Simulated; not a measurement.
Consider the ligand exchange at a Ga–C bond: `[CH3][Ga]([F])[SH]` + H₂S → `[F][Ga]([SH])[SH]` + CH₄.

Gas-phase electronic energies from the program, PBE0-D4/def2-TZVP geometries. CCSD(T)/CBS adds triple-zeta CCSD(T) − MP2 to the extrapolated MP2 energy (def2 sets, frozen cores). This one scheme is used for every species. DFT in def2-TZVPP. B3LYP here is the variant with VWN-RPA as its local correlation; programs differ in this. For Ga outer-core shells are correlated without core-valence functions, which leaves a few kJ/mol of doubt a bond. Scalar relativity is left out up to krypton. One conformer a species, not always the lowest.

`[CH3][Ga]([F])[SH]`:

Cartesian coordinates in Å:
```
C 0.603 0.843 0.647
Ga -0.616 -0.072 -0.563
F -1.766 0.897 -1.476
S -0.847 -2.198 -1.037
H 1.195 1.567 0.084
H 1.271 0.144 1.148
H 0.025 1.389 1.396
H 0.136 -2.570 -0.199
```

H₂S:

Z-matrix (Å, degrees):
```
S
H 1 1.341
H 1 1.341 2 92.3
```

`[F][Ga]([SH])[SH]`:

Z-matrix (Å, degrees):
```
Ga
S 1 2.182
S 1 2.179 2 127.4
F 1 1.750 2 116.5 3 180.0
H 2 1.345 1 91.7 3 -179.9
H 3 1.344 1 92.8 2 -0.1
```

CH₄:

```xyz
5

C     0.000    0.000    0.000
H    -1.004   -0.414   -0.084
H     0.721   -0.811    0.099
H     0.055    0.643    0.878
H     0.229    0.582   -0.892
```

```tsv
level	ΔE (eV)
PBE	-0.96
B3LYP	-0.96
BHLYP	-0.99
HF/def2-SVP	-1.05
```

**Question.** What does CCSD(T)/CBS give? (Best estimate.)

**Answer.** The calculation gave: -0.93 eV. The listed levels differ from it by -0.03, -0.03, -0.06, -0.12 eV.

Largest T1 diagnostic among the species: 0.013.

At CCSD(T), def2-SVP lies −0.10 eV from the extrapolated value and def2-TZVPP −0.01 eV. From BLYP to BHLYP (50 % exact exchange), in def2-TZVPP and without D4, ΔE moves by −0.04 eV. In def2-TZVPP, CCSD(T) changes the Hartree–Fock value by +0.09 eV (the triples alone add −0.01 eV) and MP2 changes it by +0.06 eV.

CCSD(T)/CBS has its own doubt, a few kJ/mol and more with outer-core shells, so smaller differences from it don't rank the levels.

Wall times of runs on species here (3 to 8 atoms): CCSD(T)/def2-SVP single point (4 runs), 0.15 to 4.1 s each; PBE0-D4/def2-TZVPP single point (4 runs), 0.25 to 2.4 s each; PBE0-D4/def2-TZVP relaxation (4 runs), 0.6 to 90 s each; CCSD(T)/def2-TZVPP single point (4 runs), 0.3 to 82 s each; PBE0-D4/def2-TZVP vibrational analysis (4 runs), 1.7 to 93 s each. They ran on 2 to 4 threads of Arm Neoverse V1 or Arm Neoverse V2 (where recorded). Some hosts were shared, so the times are rough. The program was a development build.
